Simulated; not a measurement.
The gradient vanishes at this geometry of SiH2(CH3)2.

```xyz
11

Si    -0.5489     0.0000    -0.4906
C     -0.7942     0.0000     1.3680
H     -1.8541     0.0000     1.6283
H     -0.3365    -0.8829     1.8190
H     -0.3365     0.8829     1.8190
C      1.2839     0.0000    -0.9336
H      1.9009     0.0000    -0.0329
H      1.5522    -0.8808    -1.5183
H      1.5522     0.8808    -1.5183
H     -1.2095     1.1945    -1.0704
H     -1.2095    -1.1945    -1.0704
```
Charge 0, spin multiplicity 1.

Minimum or saddle, according to frozen-core MP2/def2-TZVP, restricted?

First-order saddle, 173i cm⁻¹. Modes (cm⁻¹): 173i, 184, 217, 470, 620, 664, 675, 740, 847, 867, 896, 941, 992, 1293, 1300, 1478, 1478, 1482, 1483, 2265, 2267, 3065, 3072, 3161, 3164, 3166, 3172. The lowest imaginary mode moves mainly H8, H9, H7. Stepping along it and relaxing lowers the energy by 1.59 kcal/mol: the bonds are kept, in a shape that is tetrahedral (that point against this one: another conformation, C–Si–C–H torsions 60/180° against 0/60/120/180°), and the point group is then C2v (minimum).
